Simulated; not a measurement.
Input (CCSD(T)/def2-TZVPPD):
A basis named .json is the Basis Set Exchange file of that set.

Input:
```yaml
crystal:
  periodic: [false, false, false]
  atoms:
    - {symbol: Sn, position_ang: [-0.29848630, 0.39766757, -0.25872627]}
    - {symbol: O, position_ang: [-1.41522141, -1.25126032, -0.29809351]}
    - {symbol: Cl, position_ang: [1.54388745, -0.58078211, 0.90123890]}
basis:
  gaussian:
    orbitals: def2-TZVPPD.json
total_charge: 1
magnetization: {spin_polarized: true, initial_magnetization: 2}
correlation: {method: ccsd_t, electrons: outside_noble_gas}
```

Output:

```
Functional definition: HF
integrals: 0.54 GiB planned
1053 factors; integrals over basis functions are off by at most 9.9e-4 eV
mean field: 0.58 GiB planned
mean field evaluation 1: about -20320.3457 eV, gradient 5.8e1 eV
mean field evaluation 2: about -20320.3511 eV, gradient 5.8e1 eV
mean field evaluation 4: about -20333.1245 eV, gradient 2.0e1 eV
mean field evaluation 8: about -20337.3324 eV, gradient 2.8e0 eV
mean field evaluation 16: about -20337.9873 eV, gradient 1.0e1 eV
mean field evaluation 32: about -20336.3377 eV, gradient 4.7e0 eV
mean field evaluation 64: about -20339.0409 eV, gradient 2.7e-6 eV
mean field evaluation 96: about -20339.1324 eV, gradient 7.4e-6 eV
mean field evaluation 128: about -20339.1284 eV, gradient 5.5e-2 eV
mean field evaluation 160: about -20338.7164 eV, gradient 3.5e0 eV
mean field evaluation 192: about -20338.3447 eV, gradient 7.3e0 eV
mean field evaluation 224: about -20335.6811 eV, gradient 4.3e0 eV
mean field evaluation 256: about -20338.8520 eV, gradient 8.3e-1 eV
mean field evaluation 288: about -20339.0397 eV, gradient 9.2e-2 eV
mean field evaluation 320: about -20338.0972 eV, gradient 1.5e-3 eV
mean field evaluation 352: about -20338.4014 eV, gradient 1.5e0 eV
mean field evaluation 384: about -20337.8648 eV, gradient 6.8e-3 eV
mean field evaluation 416: about -20338.0013 eV, gradient 2.9e0 eV
mean field evaluation 448: about -20339.0409 eV, gradient 2.2e-4 eV
mean field evaluation 480: about -20335.9800 eV, gradient 4.2e-1 eV
mean field evaluation 512: about -20335.6227 eV, gradient 3.5e-1 eV
mean field evaluation 544: about -20335.7020 eV, gradient 8.1e-1 eV
mean field evaluation 576: about -20335.7345 eV, gradient 2.3e-1 eV
mean field evaluation 608: about -20335.9593 eV, gradient 5.7e-2 eV
mean field evaluation 640: about -20336.9188 eV, gradient 4.2e0 eV
mean field evaluation 672: about -20336.9550 eV, gradient 2.5e0 eV
mean field evaluation 704: about -20335.8401 eV, gradient 5.1e-2 eV
mean field evaluation 736: about -20335.1920 eV, gradient 2.5e-1 eV
mean field evaluation 768: about -20337.1756 eV, gradient 9.2e-2 eV
mean field evaluation 800: about -20335.7612 eV, gradient 5.1e-1 eV
mean field evaluation 832: about -20339.0409 eV, gradient 1.8e-2 eV
mean field evaluation 864: about -20338.0339 eV, gradient 2.8e0 eV
mean field evaluation 896: about -20337.8014 eV, gradient 2.5e0 eV
mean field evaluation 928: about -20338.4358 eV, gradient 2.6e-4 eV
mean field evaluation 960: about -20335.9593 eV, gradient 6.9e-4 eV
mean field -20339.13236466 eV, -747.4493280422 hartree, gradient 1.5e-6 eV, S^2 2.103006; 23 other end points of the search recorded, 0 dependent functions left out
determinant -20339.13236466 eV, -747.4493280422 hartree, with singles and doubles -20351.68661486 eV, -747.9106882274 hartree
determinant -20339.04086083 eV, -747.4459653383 hartree, with singles and doubles -20351.47053630 eV, -747.9027474868 hartree
determinant -20338.43584008 eV, -747.4237312361 hartree, with singles and doubles -20350.61653301 eV, -747.8713634449 hartree
determinant -20338.09716522 eV, -747.4112851644 hartree, with singles and doubles -20350.48673079 eV, -747.8665933010 hartree
determinant -20337.86479306 eV, -747.4027456449 hartree, with singles and doubles -20350.16695604 eV, -747.8548417959 hartree
determinant -20337.18146780 eV, -747.3776339051 hartree, with singles and doubles -20349.98777482 eV, -747.8482570076 hartree
determinant -20335.97969148 eV, -747.3334694399 hartree, with singles and doubles -20349.16175000 eV, -747.8179011553 hartree
determinant -20335.95934350 eV, -747.3327216652 hartree, with singles and doubles -20347.60637519 eV, -747.7607421852 hartree
determinant -20335.84013455 eV, -747.3283408172 hartree, with singles and doubles -20347.49862107 eV, -747.7567822945 hartree
determinant -20339.13236466 eV, -747.4493280422 hartree, with singles and doubles -20351.69040174 eV, -747.9108273929 hartree
determinant -20339.04086083 eV, -747.4459653383 hartree, with singles and doubles -20351.49670461 eV, -747.9037091545 hartree
15 core orbitals not correlated, not the lowest: weight in the atoms' cores, before any rotation towards them, 0.587 or more for the frozen orbitals, at most 0.413 for the correlated occupied ones
reference -20339.13236466 eV, -747.4493280422 hartree; 9, 7 occupied and 123, 125 virtual orbitals, 1053 factors
second order -11.39610800 eV of doubles, -0.00000000 eV of singles
coupled cluster: 1.27 GiB planned
cycle   1  -12.55803883 eV  change   -1.8e-6 eV  update   4.8e-6
coupled cluster: 1.28 GiB planned
perturbative correction -0.58623381 eV, -0.0215436951 hartree
Total energy: -20352.27663730 eV, -747.9323711523 hartree
```

This state (charge 1, triplet) is run at the relaxed geometry of the species with charge 0 and multiplicity 2.

The determinant is spin-contaminated: <S^2> is 2.10 against 2.00 for a pure state.
